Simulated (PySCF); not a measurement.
An unknown is described by computed data only.

Formula: C5H16BNOSi.

- Triplet: lowest triplet excitation (Tamm–Dancoff): 5.85 eV [TDA wB97X-D/def2-SVPD]
- Polarisability: 113.3 au [wB97X-D/def2-SVPD]
- XPS: Si2p3/2 106.4, B1s 195.6, C1s 289.8 (×3), C1s 291.2 (×2), N1s 404.4, O1s 537.1, Si1s 1846.3 eV [ΔSCF SCAN, pcX-2 on the ionised atom, pcseg-1 elsewhere, spin-free X2C, 2p3/2 from a spin–orbit splitting computed afterwards within the 2p shell]
- Rotational structure: rotational constants A, B, C: 2.322, 0.634, 0.597 GHz [PBE0-D3(BJ)/def2-SVP]
- UV, first state: lowest singlet excitation: 6.57 eV (189 nm, f = 0.009) [TDDFT wB97X-D/def2-SVPD]
- NMR, other nuclei: isotropic shieldings of nuclei other than C and H, by class: 86 (1 B), 193 (1 N), 227 (1 O), 379 (1 Si) ppm [GIAO HF/pcSseg-1]
- 13C NMR: chemical shifts (computed TMS as zero) by class: 34.7 (2 C), 1.0 (3 C) ppm [GIAO HF/pcSseg-1]

Electronic properties: PySCF, gas phase, density fitting. Levels stand in brackets. Isolated species at its PBE0-D3(BJ)/def2-SVP geometry (one conformer only). NMR classes are plain means over equivalent atoms (diastereotopic ones count apart unless rotation or inversion swaps them), as if these changed places fast.

Task: Propose a structure and show how it fits.

Result: Numbering: `[CH3:1][N:2]([CH3:3])[BH:4][O:5][Si:6]([CH3:7])([CH3:8])[CH3:9]`. 5 carbons fall into 2 classes; from least to most shielded: N-methyl carbon [C1/C3] (34.7 ppm, 2 C, up to 4.8 ppm apart in this geometry), Si-methyl carbon [C7/C8/C9] (1.0 ppm, 3 C). The other shieldings belong to: 86 ppm, three-coordinate boron [B4]; 193 ppm, boron-bound nitrogen [N2]; 227 ppm, boron-bound oxygen [O5]; 379 ppm, oxygen-bound silicon [Si6]. The core levels belong to: Si2p3/2 106.4 eV, oxygen-bound silicon [Si6]; B1s 195.6 eV, three-coordinate boron [B4]; C1s 289.8 eV, Si-methyl carbon [C7/C8/C9]; C1s 291.2 eV, N-methyl carbon [C1/C3]; N1s 404.4 eV, boron-bound nitrogen [N2]; O1s 537.1 eV, boron-bound oxygen [O5]; Si1s 1846.3 eV, oxygen-bound silicon [Si6]. One atom of each topological class was ionised and stands for its class. The hole state at 195.6 eV has ⟨S²⟩ = 0.84 against 0.75, so that value is less sure. The optimised geometry has point group C1 and is an asymmetric top. Structure: `C[Si](C)(C)OBN(C)C`. The assignments are read from this structure; whether some other isomer fits the data as well wasn't checked.

Shape of the structure used: `[CH3:1][N:2]([CH3:3])[BH:4][O:5][Si:6]([CH3:7])([CH3:8])[CH3:9]`: C1–N2–B4–O5 0°, N2–B4–O5–Si6 180°, B4–O5–Si6–C7 97°.

Cost: 4 timed runs behind this (inputs of 25 atoms) needed 53 s to 10 min of wall time each, on one thread of Arm Neoverse N1. For example: HF/pcSseg-1 NMR shielding, 53 s; TDDFT wB97X-D/def2-SVPD, 7.3 min; PBE0-D3(BJ)/def2-SVP geometry optimisation, 10 min. This isn't a like-for-like benchmark. The hosts were shared with other jobs.
